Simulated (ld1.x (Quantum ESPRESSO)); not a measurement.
# PBE TM dataset for W, scalar-relativistic all-electron reference.

ld1.x (Quantum ESPRESSO) 7.5 was run on this input:

```
&input
   title='W', zed=74., rel=1, dft='PBE', iswitch=3,
   config='[Xe] 4f14 5d3 6s0 6p0',
   nld=3, rlderiv=3.20, eminld=-4.0, emaxld=5.0, deld=0.02
 /
 &inputp
   pseudotype=2, tm=.true., lloc=0,
   nlcc=.true., rcore=1.40,
   file_pseudopw='W.UPF', file_wfcaegen='ae.wfc', file_wfcncgen='nc.wfc', file_beta='beta', file_chi='chi'
 /
3
6P  2  1   0.00   0.00  2.95  2.95  0.0
5D  3  2   3.00   0.00  2.20  2.20  0.0
6S  1  0   0.00   0.00  2.45  2.45  0.0
 &test
   configts(1)='5d3 6s0 6p0'
 /
```

Command:

```bash
ld1.x < W.in > W.out
```

Output (shortened: banner, matrices, multipoles, cross overlaps and the repeated all-electron block are left out):

```
Program LD1 v.7.5
     --------------------------- All-electron run ----------------------------

     W
     scalar relativistic calculation

     atomic number is 74.00
     dft =PBE   lsd =0 sic =0 latt =0  beta=0.20 tr2=1.0E-14
     Exchange-correlation= PBE
                           (   1   4   3   4   0   0   0)
     mesh =1273 r(mesh) =  99.08072 a.u. xmin = -7.00 dx = 0.01250
     1 Ry =  13.60569312 eV, c = 137.03599908

     n l     nl                  e(Ry)          e(Ha)          e(eV)
     1 0     1S 1( 2.00)     -5110.1823     -2555.0912    -69527.5724
     2 0     2S 1( 2.00)      -883.7693      -441.8846    -12024.2936
     2 1     2P 1( 6.00)      -773.0821      -386.5411    -10518.3180
     3 0     3S 1( 2.00)      -205.1831      -102.5916     -2791.6588
     3 1     3P 1( 6.00)      -172.4103       -86.2051     -2345.7614
     4 0     4S 1( 2.00)       -44.0260       -22.0130      -599.0049
     4 1     4P 1( 6.00)       -33.2783       -16.6391      -452.7742
     3 2     3D 1(10.00)      -134.7440       -67.3720     -1833.2861
     5 0     5S 1( 2.00)        -7.9350        -3.9675      -107.9615
     5 1     5P 1( 6.00)        -5.2791        -2.6395       -71.8252
     4 2     4D 1(10.00)       -19.6622        -9.8311      -267.5184
     4 3     4F 1(14.00)        -4.5759        -2.2880       -62.2585
     5 2     5D 1( 3.00)        -2.2864        -1.1432       -31.1079
     6 0     6S 1( 0.00)        -2.0819        -1.0409       -28.3251
     6 1     6P 1( 0.00)        -1.5302        -0.7651       -20.8191

     final scf error:  1.4E-15 reached in  25 iterations

     Etot =  -32281.365306 Ry,  -16140.682653 Ha, -439210.349951 eV

     Ekin =   35576.821973 Ry,   17788.410987 Ha,  484047.322063 eV
     Encl =  -79672.799058 Ry,  -39836.399529 Ha,-1084003.654232 eV
     Eh   =   12458.404978 Ry,    6229.202489 Ha,  169505.234936 eV
     Exc  =    -643.793200 Ry,    -321.896600 Ha,   -8759.252718 eV

     normalization and overlap integrals

     s(1S/1S) =  1.000000  <r> =   0.0183  <r2> =    0.0005  r(max) =   0.0115
     s(2S/2S) =  1.000000  <r> =   0.0776  <r2> =    0.0071  r(max) =   0.0653
     s(2P/2P) =  1.000000  <r> =   0.0694  <r2> =    0.0059  r(max) =   0.0541
     s(3S/3S) =  1.000000  <r> =   0.2010  <r2> =    0.0462  r(max) =   0.1842
     s(3P/3P) =  1.000000  <r> =   0.2013  <r2> =    0.0470  r(max) =   0.1842
     s(4S/4S) =  1.000000  <r> =   0.4495  <r2> =    0.2281  r(max) =   0.4204
     s(4P/4P) =  1.000000  <r> =   0.4780  <r2> =    0.2599  r(max) =   0.4419
     s(3D/3D) =  1.000000  <r> =   0.1824  <r2> =    0.0390  r(max) =   0.1490
     s(5S/5S) =  1.000000  <r> =   1.0637  <r2> =    1.2701  r(max) =   0.9593
     s(5P/5P) =  1.000000  <r> =   1.2357  <r2> =    1.7263  r(max) =   1.0870
     s(4D/4D) =  1.000000  <r> =   0.5113  <r2> =    0.3030  r(max) =   0.4531
     s(4F/4F) =  1.000000  <r> =   0.6064  <r2> =    0.4611  r(max) =   0.4310
     s(5D/5D) =  1.000000  <r> =   1.7558  <r2> =    3.5688  r(max) =   1.4311
     s(6S/6S) =  1.000000  <r> =   2.6082  <r2> =    7.5844  r(max) =   2.3595
     s(6P/6P) =  1.000000  <r> =   3.1514  <r2> =   11.0731  r(max) =   2.8819

     ------------------------ End of All-electron run ------------------------

     --------------------- Generating NC pseudopotential ---------------------

      Generating local pot.: lloc=0, matching radius rcloc =   2.4500

      Computing core charge for nlcc:

       r > 1.41 : true rho core
       r < 1.41 : rho core = a sin(br)/r    a=   9.55  b=   1.84

      Integrated core pseudo-charge :  10.16

      Wfc   6P  rcut= 2.918  Using Troullier-Martins method

      Wfc   5D  rcut= 2.217  Using Troullier-Martins method

     ------------------- End of pseudopotential generation -------------------

     Computing logarithmic derivative in   3.20498
     Computing logarithmic derivative in   3.20498
     Computing the partial wave expansion
       no projector for channel:   0
     R is outside the sphere for l=    1 j= 0.00
     R is outside the sphere for l=    2 j= 0.00

     ---------------------- Testing the pseudopotential ----------------------

     W
     scalar relativistic calculation

     atomic number is 74.00   valence charge is  6.00
     dft =PBE   lsd =0 sic =0 latt =0  beta=0.20 tr2=1.0E-14
     mesh =1273 r(mesh) =  99.08072 xmin = -7.00 dx = 0.01250

     n l     nl             e AE (Ry)        e PS (Ry)    De AE-PS (Ry)
     3 2     5D   1( 3.00)       -2.28639       -2.28639        0.00000
     1 0     6S   1( 0.00)       -2.08186       -2.08186        0.00000
     2 1     6P   1( 0.00)       -1.53018       -1.53018        0.00000

     eps = 9.4E-17  iter =  4

     Etot =  -32281.365306 Ry,  -16140.682653 Ha, -439210.349951 eV
     Etotps =   -24.870810 Ry,     -12.435405 Ha,    -338.384607 eV

     Ekin =      11.588284 Ry,       5.794142 Ha,     157.666634 eV
     Encl =     -10.897855 Ry,      -5.448928 Ha,    -148.272874 eV
     Ehrt =       4.618061 Ry,       2.309031 Ha,      62.831921 eV
     Ecxc =     -17.058858 Ry,      -8.529429 Ha,    -232.097590 eV
     (Ecc =     -13.575624 Ry,      -6.787812 Ha,    -184.705770 eV)
     Epseu=     -13.120441 Ry,      -6.560221 Ha,    -178.512699 eV

     ---------------------- End of pseudopotential test ----------------------
```

Generation and configuration tests took about 1.3 s on one core of a shared server CPU.

Transferability test of the new file with ld1.x, input:

```
&input
   title='W', zed=74., rel=1, dft='PBE', iswitch=2,
   config='[Xe] 4f14 5d3 6s0 6p0'
 /
 &test
   file_pseudo='W.UPF', nconf=8,
   configts(1)='5d3 6s0 6p0',
   configts(2)='5d4 6s2 6p0',
   configts(3)='5d4 6s1 6p0',
   configts(4)='5d4 6s0 6p0',
   configts(5)='5d2 6s0 6p0',
   configts(6)='5d4.5 6s1.5 6p0',
   configts(7)='5d4 6s1.5 6p0',
   configts(8)='5d5 6s1 6p0'
 /
```

```bash
ld1.x < W.test.in > W.test.out
```

Pseudopotential blocks of its output, shortened (energy terms left out):

```
     ---------------------- Testing the pseudopotential ----------------------

     n l     nl             e AE (Ry)        e PS (Ry)    De AE-PS (Ry)
     3 2     5D   1( 3.00)       -2.28639       -2.28639        0.00000
     1 0     6S   1( 0.00)       -2.08186       -2.08186        0.00000
     2 1     6P   1( 0.00)       -1.53018       -1.53018        0.00000

     eps = 1.5E-16  iter =  4

     Etot =  -32281.365306 Ry,  -16140.682653 Ha, -439210.349951 eV
     Etotps =   -24.870810 Ry,     -12.435405 Ha,    -338.384607 eV

     ---------------------- End of pseudopotential test ----------------------

          ---------------------- Testing the pseudopotential ----------------------

     n l     nl             e AE (Ry)        e PS (Ry)    De AE-PS (Ry)
     3 2     5D   1( 4.00)       -0.32927       -0.31946       -0.00982  !
     1 0     6S   1( 2.00)       -0.41988       -0.42188        0.00200
     2 1     6P   1( 0.00)       -0.10005       -0.10503        0.00498

     eps = 2.4E-15  iter =  9

     Etot =  -32285.036163 Ry,  -16142.518081 Ha, -439260.294495 eV
     Etotps =   -28.532953 Ry,     -14.266476 Ha,    -388.210601 eV
     dEtot_ae =      -3.670856 Ry
     dEtot_ps =      -3.662143 Ry,   Delta E=      -0.008713 Ry

     ---------------------- End of pseudopotential test ----------------------

          ---------------------- Testing the pseudopotential ----------------------

     n l     nl             e AE (Ry)        e PS (Ry)    De AE-PS (Ry)
     3 2     5D   1( 4.00)       -0.86192       -0.84678       -0.01514  !
     1 0     6S   1( 1.00)       -0.89530       -0.89632        0.00103
     2 1     6P   1( 0.00)       -0.50053       -0.50645        0.00592  !

     eps = 1.3E-15  iter =  9

     Etot =  -32284.383265 Ry,  -16142.191633 Ha, -439251.411371 eV
     Etotps =   -27.878252 Ry,     -13.939126 Ha,    -379.302940 eV
     dEtot_ae =      -3.017959 Ry
     dEtot_ps =      -3.007442 Ry,   Delta E=      -0.010517 Ry

     ---------------------- End of pseudopotential test ----------------------

          ---------------------- Testing the pseudopotential ----------------------

     n l     nl             e AE (Ry)        e PS (Ry)    De AE-PS (Ry)
     3 2     5D   1( 4.00)       -1.46122       -1.44131       -0.01992  !
     1 0     6S   1( 0.00)       -1.41739       -1.41708       -0.00031
     2 1     6P   1( 0.00)       -0.95514       -0.96031        0.00518  !

     eps = 7.9E-16  iter =  7

     Etot =  -32283.230847 Ry,  -16141.615423 Ha, -439235.731921 eV
     Etotps =   -26.725115 Ry,     -13.362558 Ha,    -363.613720 eV
     dEtot_ae =      -1.865540 Ry
     dEtot_ps =      -1.854306 Ry,   Delta E=      -0.011235 Ry

     ---------------------- End of pseudopotential test ----------------------

          ---------------------- Testing the pseudopotential ----------------------

     n l     nl             e AE (Ry)        e PS (Ry)    De AE-PS (Ry)
     3 2     5D   1( 2.00)       -3.19760       -3.23346        0.03586  !
     1 0     6S   1( 0.00)       -2.80919       -2.81766        0.00848  !
     2 1     6P   1( 0.00)       -2.17107       -2.17015       -0.00092

     eps = 3.4E-15  iter =  7

     Etot =  -32278.630320 Ry,  -16139.315160 Ha, -439173.138561 eV
     Etotps =   -22.118383 Ry,     -11.059191 Ha,    -300.935929 eV
     dEtot_ae =       2.734987 Ry
     dEtot_ps =       2.752427 Ry,   Delta E=      -0.017440 Ry

     ---------------------- End of pseudopotential test ----------------------

          ---------------------- Testing the pseudopotential ----------------------

     n l     nl             e AE (Ry)        e PS (Ry)    De AE-PS (Ry)
     3 2     5D   1( 4.50)       -0.28400       -0.27214       -0.01186  !
     1 0     6S   1( 1.50)       -0.39787       -0.40248        0.00462
     2 1     6P   1( 0.00)       -0.09129       -0.09806        0.00677  !

     eps = 6.2E-15  iter = 11

     Etot =  -32284.985079 Ry,  -16142.492540 Ha, -439259.599471 eV
     Etotps =   -28.474583 Ry,     -14.237292 Ha,    -387.416441 eV
     dEtot_ae =      -3.619773 Ry
     dEtot_ps =      -3.603773 Ry,   Delta E=      -0.016000 Ry

     ---------------------- End of pseudopotential test ----------------------

          ---------------------- Testing the pseudopotential ----------------------

     n l     nl             e AE (Ry)        e PS (Ry)    De AE-PS (Ry)
     3 2     5D   1( 4.00)       -0.58620       -0.57376       -0.01244  !
     1 0     6S   1( 1.50)       -0.65091       -0.65252        0.00160
     2 1     6P   1( 0.00)       -0.29183       -0.29757        0.00574  !

     eps = 3.1E-15  iter =  9

     Etot =  -32284.769172 Ry,  -16142.384586 Ha, -439256.661901 eV
     Etotps =   -28.264961 Ry,     -14.132481 Ha,    -384.564389 eV
     dEtot_ae =      -3.403866 Ry
     dEtot_ps =      -3.394151 Ry,   Delta E=      -0.009714 Ry

     ---------------------- End of pseudopotential test ----------------------

          ---------------------- Testing the pseudopotential ----------------------

     n l     nl             e AE (Ry)        e PS (Ry)    De AE-PS (Ry)
     3 2     5D   1( 5.00)       -0.24382       -0.23208       -0.01173  !
     1 0     6S   1( 1.00)       -0.37816       -0.38613        0.00797  !
     2 1     6P   1( 0.00)       -0.08390       -0.09273        0.00884  !

     eps = 4.9E-15  iter = 10

     Etot =  -32284.923063 Ry,  -16142.461532 Ha, -439258.755698 eV
     Etotps =   -28.403320 Ry,     -14.201660 Ha,    -386.446852 eV
     dEtot_ae =      -3.557757 Ry
     dEtot_ps =      -3.532510 Ry,   Delta E=      -0.025247 Ry

     ---------------------- End of pseudopotential test ----------------------
```
